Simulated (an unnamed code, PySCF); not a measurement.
Reaction (SMILES): C[Si](C)(N)N + H+ → C[Si](C)(N)[NH3+]
Structures are relaxed separately at B3LYP-D3(BJ)/def2-TZVP in the unnamed code, one conformer each, not searched for the lowest. Frequencies are from the unnamed code or PySCF.

Quantity: proton affinity (enthalpy at 298 K, with B3LYP-D3(BJ) rigid-rotor harmonic-oscillator terms), positive where the reaction releases energy, in kJ/mol. Valence correlation only, unless marked. Spin-orbit coupling is left out. Non-relativistic. CBS marks a two-point X^-3 extrapolation of the correlation energy; Hartree-Fock from the larger set. [CCSD(T)-MP2]/basis is that difference in the basis named.

```
level                                                          program  proton affinity (kJ/mol)
-------------------------------------------------------------  -------  ------------------------
BHLYP/def2-TZVPD                                               unnamed                     943.1
r2SCAN0/def2-TZVPD                                             unnamed                     943.5
LC-wPBE/def2-TZVPD                                             unnamed                     947.2
SCS-MP2/cc-pVTZ                                                unnamed                     952.2
SCS-MP2/cc-pV(Q+d)Z                                            unnamed                     941.7
RI-MP2/CBS(cc-pV(T+d)Z,cc-pV(Q+d)Z)+[CCSD(T)-MP2]/cc-pV(Q+d)Z  unnamed                     936.7
CCSD(T)/CBS(cc-pV(T+d)Z,cc-pV(Q+d)Z)                           unnamed                     936.7
```
